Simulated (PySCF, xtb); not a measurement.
One start, two levels: [CH2F]+, start shape: T-shaped, trans H/H.

```xyz
4

C      0.0170    -0.2375     0.2180
H      0.3380     0.4429     0.9342
H     -0.3039    -0.9179    -0.4982
F     -0.0511     0.7124    -0.6539
```
Charge +1, spin multiplicity 1.

With GFN2-xTB in xtb the first stationary point (minimum) lies 154.2 kJ/mol below the start; the intended bonds are there, in a shape that is trigonal planar; point group C2v.

Q: What does PBE0-D3(BJ)/def2-SVP, restricted, density fitting (PySCF) give from the same start?

A: The same connectivity: the first stationary point (minimum) lies 202.4 kJ/mol below the start; the intended bonds are there, in a shape that is trigonal planar; point group C2v.
Bonds (Å): C1–H2 1.108, C1–H3 1.108, C1–F4 1.223; angles (°): H2–C1–H3 125.4, H2–C1–F4 117.3, H3–C1–F4 117.3.  Bonds are judged by distance (1.2 times the sum of covalent radii, 1.32 for bridging hydrogen, 1.5 where pieces are held stiffly; atoms across a flat four-ring of two O, N, S or halogen bridges, and doubly bridged s-block atoms, are not joined).
